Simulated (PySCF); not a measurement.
## NQR parameters of Mo(CO)6 (SMILES [O+]#[C-]->[Mo](<-[C-]#[O+])(<-[C-]#[O+])(<-[C-]#[O+])(<-[C-]#[O+])<-[C-]#[O+])

Cartesian coordinates in Å; atom numbers follow the order of the lines, from 1:
```xyz
13

Mo    0.004   -0.004    0.002
C    -0.018   -0.015    2.054
O    -0.033   -0.021    3.196
C     0.021    0.009   -2.051
O     0.029    0.018   -3.192
C     2.056   -0.001    0.021
O     3.198    0.000    0.031
C    -2.049   -0.009   -0.019
O    -3.190   -0.013   -0.033
C     0.000    2.049    0.013
O    -0.003    3.190    0.020
C     0.006   -2.057   -0.008
O     0.008   -3.198   -0.012
```

Calculated values (PySCF 2.14 with density-fitted X2C routines): field gradients with picture change, KT2/pcJ-1 (dyall-v2z on Mo), two-component X2C with spin–orbit coupling (screened-nuclear two-electron part), no solvent, Gaussian nuclear model, PBE0-D3(BJ)/def2-SVP geometry.

Quadrupole moments (barn): 17O -0.02558.

Give Vzz, the asymmetry η and eQq/h.

Answers


| nucleus | atoms | Vzz (au) | η | eQq/h (MHz) |
| --- | --- | --- | --- | --- |
| 17O | O3/O5/O7/O9/O11/O13 | -0.288 | 0.00 | 1.73 |

The KT2/pcJ-1 Mo:dyall-v2z NMR shielding run behind this (13 atoms in its input) took 5.3 min of wall time on one thread of Intel Xeon 6975P-C, with a peak memory of 2.5 GiB. The host was shared, so the time is rough.
